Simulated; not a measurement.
Species: Pa X. Configuration: [Hg] 6p2.

Method: Dirac Kohn-Sham, BLYP, spin-unpolarised, spherical densities, finite nucleus; open shells fill j = l - 1/2 first; Fermi nuclear charge, rms radius 5.6995 fm; computed with a radial shooting solver on a logarithmic mesh with Libxc functionals.

Energy parts (hartree):
| part | energy |
|---|---|
| total | -27269.9293 |
| kinetic | 33166.7065 |
| electron-nucleus | -69799.7427 |
| Hartree | 9829.1147 |
| exchange-correlation | -466.0079 |

Orbitals (lengths in bohr, moments of r in powers of bohr; <r^-3> diverges for s and p1/2):
1s1/2: occ. 2; eigenvalue (hartree) -4143.819; <1/r> 120.1; small-component weight 1.24e-01
2s1/2: occ. 2; eigenvalue (hartree) -774.3711; <1/r> 30.30; small-component weight 2.92e-02
2p1/2: occ. 2; eigenvalue (hartree) -747.3451; <1/r> 30.28; small-component weight 2.94e-02
2p3/2: occ. 4; eigenvalue (hartree) -614.0970; <r^-3> 33960; <1/r> 22.50; small-component weight 2.49e-02
3s1/2: occ. 2; eigenvalue (hartree) -198.0314; <1/r> 11.04; small-component weight 1.00e-02
3p1/2: occ. 2; eigenvalue (hartree) -185.5813; <1/r> 10.96; small-component weight 9.97e-03
3p3/2: occ. 4; eigenvalue (hartree) -154.9719; <r^-3> 8383; <1/r> 8.903; small-component weight 8.67e-03
3d3/2: occ. 4; eigenvalue (hartree) -134.8931; <r^-3> 1490; <1/r> 8.806; small-component weight 8.56e-03
3d5/2: occ. 6; eigenvalue (hartree) -128.6446; <r^-3> 1154; <1/r> 8.387; small-component weight 8.23e-03
4s1/2: occ. 2; eigenvalue (hartree) -53.34163; <1/r> 4.732; small-component weight 3.61e-03
4p1/2: occ. 2; eigenvalue (hartree) -47.72052; <1/r> 4.625; small-component weight 3.52e-03
4p3/2: occ. 4; eigenvalue (hartree) -39.77955; <r^-3> 2198; <1/r> 3.918; small-component weight 3.01e-03
4d3/2: occ. 4; eigenvalue (hartree) -30.72702; <r^-3> 365.4; <1/r> 3.737; small-component weight 2.81e-03
4d5/2: occ. 6; eigenvalue (hartree) -29.26112; <r^-3> 275.5; <1/r> 3.590; small-component weight 2.68e-03
4f5/2: occ. 6; eigenvalue (hartree) -17.37725; <r^-3> 67.41; <1/r> 3.319; small-component weight 2.34e-03
4f7/2: occ. 8; eigenvalue (hartree) -16.99889; <r^-3> 63.18; <1/r> 3.263; small-component weight 2.29e-03
5s1/2: occ. 2; eigenvalue (hartree) -15.09950; <1/r> 2.097; small-component weight 1.15e-03
5p1/2: occ. 2; eigenvalue (hartree) -12.92397; <1/r> 1.989; small-component weight 1.06e-03
5p3/2: occ. 4; eigenvalue (hartree) -11.04852; <r^-3> 518.9; <1/r> 1.731; small-component weight 8.98e-04
5d3/2: occ. 4; eigenvalue (hartree) -7.82358; <r^-3> 72.13; <1/r> 1.521; small-component weight 7.20e-04
5d5/2: occ. 6; eigenvalue (hartree) -7.53838; <r^-3> 53.95; <1/r> 1.469; small-component weight 6.85e-04
6s1/2: occ. 2; eigenvalue (hartree) -5.55947; <1/r> 0.9674; small-component weight 3.45e-04
6p1/2: occ. 2; eigenvalue (hartree) -4.82988; <1/r> 0.8939; small-component weight 3.03e-04
6p3/2: occ. 0; eigenvalue (hartree) -4.38466; <r^-3> 125.7; <1/r> 0.8044; small-component weight 2.64e-04

The highest occupied level is 6p1/2 at -131.43 eV. Summed over all electrons, <r^2> = 28.32 bohr^2, which gives a Langevin (diamagnetic) susceptibility term of -22.4 x 10^-6 cm^3/mol.

Timing: the calculation behind this took 0.18 s (wall time) on one thread (processor not recorded).
